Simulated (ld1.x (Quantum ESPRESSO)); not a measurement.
# Building the PAW potential for protactinium (LDA (PZ), scalar-relativistic).

ld1.x (Quantum ESPRESSO) 7.5 input, shortened:

```
&input
   title='Pa', zed=91., rel=1, dft='PZ', iswitch=3,
   config='[Rn] 5f2 6d1 7s2 7p0'
 /
 &inputp
   pseudotype=3, lpaw=.true., tm=.true., lloc=-2, rcloc=4.30,
   nlcc=.true., new_core_ps=.true., rcore=0.40,
   which_augfun='BESSEL', rmatch_augfun=0.60
 /
8
6S  1  0   2.00   0.00  0.60  0.80  0.0
7S  2  0   2.00   0.00  0.60  0.80  0.0
6P  2  1   6.00   0.00  2.40  2.70  0.0
7P  3  1   0.00   0.00  2.40  2.70  0.0
6D  3  2   1.00   0.00  4.10  4.35  0.0
6D  3  2   0.00   2.25  4.10  4.35  0.0
5F  4  3   2.00   0.00  1.40  1.50  0.0
5F  4  3   0.00   1.10  1.40  1.50  0.0
 &test
   configts(1)='5f2 6s2 6p6 6d1 7s2 7p0'
 /
```

All-electron outer shells of the reference configuration (LDA (PZ), scalar-relativistic, ld1.x):

```csv
shell,level (eV),outermost node (bohr),outermost maximum (bohr)
5p,-196.88,0.41,0.71
5d,-93.14,0.43,0.82
6s,-45.90,0.80,1.39
6p,-22.53,0.91,1.65
7s,-4.33,1.79,3.54
6d,-2.51,1.10,2.49
5f,-2.50,0.45,1.11
7p,-1.24,2.27,5.02
```

Task: Is a potential produced?

Result: No. ld1.x (Quantum ESPRESSO) 7.5 stopped with "new_paw_hamiltonian: negative rho": the spherical valence density built from the smooth waves and the augmentation charge turned negative at some radius.

The calculation behind this lasted 0.25 s of wall time on one thread (processor not recorded).
